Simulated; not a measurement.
Pu IV, 91 electrons, occupied as [Rn] 5f4 7s1 (not the ground configuration).

Calculated with a radial shooting solver on a logarithmic mesh with Libxc functionals: Dirac Kohn-Sham, BLYP, spin-unpolarised, spherical densities, finite nucleus; open shells fill j = l - 1/2 first; Fermi nuclear charge, rms radius 5.8948 fm.

Energy parts (hartree):
total: -29669.3780
kinetic: 36708.4699
electron-nucleus: -76805.5489
Hartree: 10925.9392
exchange-correlation: -498.2382

Orbitals (lengths in bohr, moments of r in powers of bohr; r(90%) holds 90 % of the orbital's charge):
orbital,occ.,eigenvalue (hartree),<r^4>,r(90%),<r>,<r^2>,small-component weight
1s1/2,2,-4480.197,1.750e-07,0.0246,0.01323,0.0002466,1.34e-01
2s1/2,2,-844.6493,0.00002347,0.0867,0.05470,0.003618,3.17e-02
2p1/2,2,-816.1371,0.00001330,0.0749,0.04413,0.002477,3.19e-02
2p3/2,4,-659.5219,0.00002605,0.0888,0.05463,0.003639,2.67e-02
3s1/2,2,-215.5981,0.0008337,0.211,0.1425,0.02341,1.09e-02
3p1/2,2,-202.3876,0.0007026,0.202,0.1336,0.02096,1.09e-02
3p3/2,4,-166.1004,0.001146,0.228,0.1525,0.02705,9.36e-03
3d3/2,4,-144.9514,0.0007211,0.204,0.1313,0.02024,9.26e-03
3d5/2,6,-137.6752,0.0008284,0.211,0.1369,0.02185,8.88e-03
4s1/2,2,-56.49959,0.01674,0.443,0.3092,0.1081,3.99e-03
4p1/2,2,-50.46280,0.01691,0.445,0.3070,0.1074,3.90e-03
4p3/2,4,-40.89758,0.02631,0.497,0.3440,0.1344,3.31e-03
4d3/2,4,-31.22968,0.02726,0.503,0.3398,0.1331,3.10e-03
4d5/2,6,-29.48199,0.03076,0.519,0.3508,0.1415,2.96e-03
4f5/2,6,-16.76279,0.03157,0.523,0.3379,0.1335,2.62e-03
4f7/2,8,-16.29875,0.03346,0.530,0.3433,0.1376,2.56e-03
5s1/2,2,-13.57940,0.2931,0.903,0.6397,0.4576,1.31e-03
5p1/2,2,-11.18665,0.3477,0.943,0.6633,0.4941,1.22e-03
5p3/2,4,-8.85481,0.5447,1.06,0.7421,0.6181,1.01e-03
5d3/2,4,-5.32721,0.8927,1.20,0.8242,0.7710,8.16e-04
5d5/2,6,-4.97791,1.019,1.24,0.8516,0.8230,7.71e-04
5f5/2,4,-1.25166,6.321,1.94,1.232,1.816,3.89e-04
5f7/2,0,-1.20689,6.963,1.99,1.260,1.902,3.74e-04
6s1/2,2,-2.93055,6.508,1.96,1.386,2.142,3.34e-04
6p1/2,2,-2.20807,9.948,2.19,1.529,2.618,2.74e-04
6p3/2,4,-1.79515,16.67,2.49,1.740,3.388,2.13e-04
7s1/2,1,-0.89933,157.7,4.36,3.102,10.66,7.39e-05

The highest occupied level is 7s1/2 at -24.472 eV. The configuration is held as typed, so some empty levels lie below it. The density falls to 0.001 e/bohr^3 at r = 4.14 bohr. Summed over all electrons, <r^2> = 58.08 bohr^2, which gives a Langevin (diamagnetic) susceptibility term of -46 x 10^-6 cm^3/mol. The electron density at the nucleus is 7.247e+06 e/bohr^3.

The calculation behind this took 0.18 s on one thread of Arm Neoverse V2. The host was shared, so the time is rough.
